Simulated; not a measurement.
The numbers below are computed, except where a source is named.
W4+, 70 electrons, occupied as [Kr] 4d10 4f14 5s2 5p5 5d3 (not the ground configuration).

Code: a radial shooting solver on a logarithmic mesh with Libxc functionals. Model: Dirac Kohn-Sham, BP86, spin-unpolarised, spherical densities, point nucleus; open shells are shared between the two j in proportion to 2j + 1.

Energy parts (eV):
total: -439819.80
kinetic: 495659.88
electron-nucleus: -1095460.19
Hartree: 168841.40
exchange-correlation: -8860.89

Orbitals (lengths in bohr, moments of r in powers of bohr; r(90%) holds 90 % of the orbital's charge):
| orbital | occ. | eigenvalue (eV) | <1/r> | r(90%) |
|---|---|---|---|---|
| 1s1/2 | 2 | -69456.63 | 87.14 | 0.0334 |
| 2s1/2 | 2 | -12018.36 | 21.20 | 0.120 |
| 2p1/2 | 2 | -11494.29 | 21.16 | 0.106 |
| 2p3/2 | 4 | -10140.83 | 17.77 | 0.116 |
| 3s1/2 | 2 | -2803.728 | 7.780 | 0.295 |
| 3p1/2 | 2 | -2570.453 | 7.693 | 0.287 |
| 3p3/2 | 4 | -2277.795 | 6.818 | 0.307 |
| 3d3/2 | 4 | -1885.300 | 6.711 | 0.280 |
| 3d5/2 | 6 | -1821.671 | 6.504 | 0.286 |
| 4s1/2 | 2 | -615.4931 | 3.269 | 0.646 |
| 4p1/2 | 2 | -518.7720 | 3.158 | 0.662 |
| 4p3/2 | 4 | -450.9612 | 2.853 | 0.709 |
| 4d3/2 | 4 | -292.1909 | 2.638 | 0.757 |
| 4d5/2 | 6 | -279.6976 | 2.565 | 0.774 |
| 5s1/2 | 2 | -124.4308 | 1.280 | 1.51 |
| 5p1/2 | 1.66667 | -95.2411 | 1.158 | 1.67 |
| 5p3/2 | 3.33333 | -84.8282 | 1.056 | 1.80 |
| 4f5/2 | 6 | -80.9908 | 2.109 | 0.988 |
| 4f7/2 | 8 | -78.7365 | 2.079 | 1.00 |
| 5d3/2 | 1.2 | -45.6590 | 0.7957 | 2.41 |
| 5d5/2 | 1.8 | -44.5199 | 0.7761 | 2.46 |
| 6s1/2 | 0 | -38.7766 | 0.5369 | 3.41 |
| 6p1/2 | 0 | -31.1456 | 0.4738 | 3.88 |
| 6p3/2 | 0 | -29.1694 | 0.4451 | 4.11 |
| 5f5/2 | 0 | -17.3847 | 0.3697 | 5.00 |
| 5f7/2 | 0 | -17.3321 | 0.3681 | 5.02 |

The highest occupied level is 5d5/2 at -44.520 eV. Summed over all electrons, <r^2> = 32.15 bohr^2, which gives a Langevin (diamagnetic) susceptibility term of -25.5 x 10^-6 cm^3/mol. The density falls to 0.001 e/bohr^3 at r = 3.22 bohr.

Run time: the calculation behind this needed 0.15 s of wall time on one thread (processor not recorded).
